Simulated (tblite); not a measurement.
Species: C₃H₇S₃Si (doublet state).
Cartesian coordinates in Å at the GFN2-xTB level; atoms count from 1:
```xyz
14
C3H7S3Si angstrom
Si     2.608   -0.706    0.280
S      1.786    1.195    0.844
C      0.049    0.676    0.835
C     -0.639    1.076   -0.448
S     -2.260    0.233   -0.539
C     -1.900   -1.018    0.738
S     -0.094   -1.150    0.975
H      2.403   -0.971   -1.137
H      3.988   -0.676    0.725
H     -0.440    1.125    1.703
H     -0.050    0.768   -1.314
H     -0.812    2.151   -0.491
H     -2.361   -0.722    1.679
H     -2.278   -1.981    0.410
```

Computed geometry: GFN2-xTB, gas phase. This method treats the open shell by occupation alone, without spin polarisation.

Masses are those of the commonest isotopes; rigid-rotor values at the optimised geometry. The values belong to one conformer with, in the numbering `[SiH2:1][S:2][C@H:3]1[CH2:4][S:5][CH2:6][S:7]1`, H–Si1–S2–C3 75° and -158°, Si1–S2–C3–C4 -99°, S2–C3–C4–S5 168°, C3–C4–S5–C6 -17°, C4–S5–C6–S7 -19°, S5–C6–S7–C3 40°.

(1) Give the principal moments of inertia and the rotational constants in GHz.

(2) Classify the top.

(3) What does the inertial defect say?

(4) Give the other two planar moments, Paa and Pbb, and the rms extents of the mass along the axes.

Results:

(1) Ia = 202.23, Ib = 595.63, Ic = 700.09 u·Å²; 505379 MHz·u·Å²/I gives 2499, 848.5 and 721.9 MHz, that is A = 2.4990, B = 0.8485, C = 0.7219 GHz.

(2) An asymmetric top. Ray's parameter κ = (2B − A − C)/(A − C) = -0.858; −1 is the prolate and +1 the oblate limit.

(3) Not planar: Δ = Ic − Ia − Ib = -97.77 u·Å². For a rigid frame Δ = −2 Σ m c², so Σ m c² = 48.89 u·Å² lies off the ab plane: 11.32 from hydrogen and 37.57 from heavier atoms. The atom farthest from that plane is 2.05 Å away.

(4) Paa = Σ m a² = (Ib + Ic − Ia)/2 = 546.74 and Pbb = Σ m b² = (Ia + Ic − Ib)/2 = 153.34 u·Å². With the mass M = 166.95 u, the rms extents √(P/M) along a, b and c are 1.81, 0.96, 0.54 Å.

For this open shell read J as N, the rotation without spin; fine and hyperfine splittings come on top. Its GFN2-xTB frequencies are all real (lowest 44 cm⁻¹). Constants of a rigid frame at the computed geometry: no zero-point averaging, no centrifugal distortion.

Wall times with 14 atoms in the input: GFN2-xTB harmonic vibrations run, 0.57 s; GFN2-xTB geometry optimisation, 1.2 s. They ran on one thread of Arm Neoverse V2. The times give a sense of scale, and aren't a controlled comparison. The hosts were shared, so the times are rough.
